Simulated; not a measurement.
Polarisability of neutral francium, [Rn] 7s1, at imaginary frequency. Method: non-relativistic Kohn-Sham, exchange-only LDA, spin-polarised, spherical densities, point nucleus; open shells are filled with parallel spins first (spin-orbit coupling, left out, can overturn this in heavy ions); relativity is left out, which matters for an element this heavy; computed with a radial shooting solver on a logarithmic mesh with Libxc functionals. Response by self-consistent Sternheimer equations with the Hartree and adiabatic exchange-only LDA kernel.

w (hartree),alpha1(iw) (bohr^3),alpha2(iw) (bohr^5)
0.00266,567.0,25650
0.0143,515.9,23590
0.0360,346.4,16600
0.0697,175.6,9042
0.118,87.09,4518
0.186,48.87,2253
0.280,31.07,1154
0.413,20.98,609.3
0.605,13.98,326.5
0.892,8.773,171.7
1.35,5.101,85.00
2.12,2.735,37.88
3.59,1.297,14.36
6.94,0.4749,4.162
17.5,0.1093,0.6980

Static values: alpha1 = 569.1 bohr^3 (84.32 angstrom^3; uncoupled 726.3), alpha2 = 25740 bohr^5, alpha3 = 1048000 bohr^7. C6 = 11470, C8 = 2678000, triple-dipole C9 = 4697000 atomic units. One-pole (London) frequency 4 C6 / (3 alpha1^2) = 0.047 hartree, against 0.067 for minus the highest occupied eigenvalue. The dipole shielding factor is 0.999, as the force sum rule N/Z = 1.000 demands. Recommended static value: 317.8 bohr^3 (Schwerdtfeger and Nagle, 2023 table).

The calculation behind this took 1.8 s on one thread (processor not recorded).
